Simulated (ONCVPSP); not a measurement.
**einsteinium: one change to an ONCV potential, before and after**

Es (Z = 99), optimised norm-conserving Vanderbilt (ONCV), made with ONCVPSP 4.0.1 (PBEsol, scalar-relativistic). Core [Xe] 4f14 5d10, reference 5f10 6s2 6p6 6d1 7s2. Waves: 6s+7s: rc 2.00 bohr, ncon 4, nbas 7, qcut 5.9 1/bohr, 3 projectors, debl 2.1 Ha; 6p: rc 2.40 bohr, ncon 4, nbas 8, qcut 4.9 1/bohr, 2 projectors, debl 0.6 Ha; 6d: rc 3.05 bohr, ncon 4, nbas 9, qcut 6.2 1/bohr, 3 projectors, debl 3.1 Ha; 5f: rc 0.90 bohr, ncon 3, nbas 7, qcut 11.5 1/bohr, 2 projectors, debl 0.5 Ha. Local part: polynomial inside 0.60 bohr (lpopt 5, dvloc0 1 Ha). Core correction: Teter function, parameters optimised by the program.

In the p channel the program set the typed energies aside and used -1.018, 0.250 Ha.

Change: s: qcut 6.8; p: qcut 5.6; d: qcut 7.1; f: qcut 13.2.

Cutoffs: the cutoffs (Ha) at which the residual kinetic energy of the hardest occupied pseudo-wave falls to 1 and 0.1 mHa per electron; they do not see the model core or the augmentation charge, which bear on the density cutoff. Errors are all-electron minus pseudo energies relative to the spin-unpolarised reference configuration.

How do hardness, ghosts and transferability respond?

The potential gets softer (225 Ha and 359 Ha → 83 Ha and 234 Ha); the bound ghosts move from d, f, p, s to d, p, s; the lowest positive-energy flag moves from s at 6.2 eV to p at 52.5 eV; of the 4 tests that both files solve, the error grows in 4 and shrinks in 0 by more than 15 % and 0.3 meV (median size 48.4 → 75.5 meV).

```csv
quantity,base,changed
"cutoff, loose",225 Ha,83 Ha
"cutoff, tight",359 Ha,234 Ha
loose cutoff by channel,"s 13 Ha, p 6.3 Ha, d 6.8 Ha, f 225 Ha","s 16 Ha, p 6.3 Ha, d 6.2 Ha, f 83 Ha"
bound ghosts,"s, p, d, f","s, p, d"
GHOST(+) flags under 300 eV,"s at 6.2 eV, p at 47.2 eV",p at 52.5 eV
"error for 5f11 6s2 6p6 6d0 7s2, meV [ΔE -5.67 eV]",-47,-72
"error for 5f11 6s2 6p6 6d0 7s1, meV [ΔE 1.01 eV]",-49,-77
"error for 5f11 6s2 6p6 6d0 7s0, meV [ΔE 13.40 eV]",-54,-85
"error for 5f11 6s2 6p6 6d0 7s1.5, meV [ΔE -3.01 eV]",-48,-74
s: phases at 2.03 bohr within 0.05 rad from the reference energy up to (Ha; the scan ends near 5),to the end of the scan,to the end of the scan
p: phases at 2.44 bohr within 0.05 rad from the reference energy up to (Ha; the scan ends near 5),1.4,1.7
d: phases at 3.10 bohr within 0.05 rad from the reference energy up to (Ha; the scan ends near 5),to the end of the scan,to the end of the scan
f: phases at 0.92 bohr within 0.05 rad from the reference energy up to (Ha; the scan ends near 5),to the end of the scan,to the end of the scan
"rms error of d²Exc/dni dnj with the model core, mHa",0.75,0.64
```

 A true bound ghost makes a file unfit for plane-wave use even where its test errors are small: the radial tests pick states by their node count and pass the ghost by.

Timing: two timed runs behind this took 15 s of wall time each, on one thread (processor not recorded).
